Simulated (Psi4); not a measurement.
cyclopropene (C₃H₄), singlet, geometry from GFN2-xTB.

Input for Psi4:
```
memory 2 GB

molecule mol {
0 1
C    -0.023980   -0.009884    0.852919
C     0.014152   -0.642536   -0.506755
C     0.013921    0.654107   -0.491735
H     0.865702   -0.016920    1.474061
H    -0.947157   -0.016654    1.423095
H     0.028731   -1.565950   -1.030141
H     0.028167    1.589403   -0.993590
}

set {
  basis cc-pvdz
  reference rhf
  freeze_core true
}

energy('ccsd')
print_variables()
```

### Question
What is the computed coupled-cluster correlation energy (without the perturbative part) (CCSD/cc-pVDZ (Psi4 1.11))?

### Answer
-0.4296 Eh

### Question
Predict the MP2 correlation energy from CCSD/cc-pVDZ.

### Answer
-0.4000 Eh

### Question
What total energy does CCSD/cc-pVDZ give?

### Answer
-116.2620 Eh

### Question
What is the computed number of basis functions (CCSD/cc-pVDZ)?

### Answer
62

### Question
What is the computed nuclear repulsion energy (CCSD/cc-pVDZ)?

### Answer
64.1102 Eh
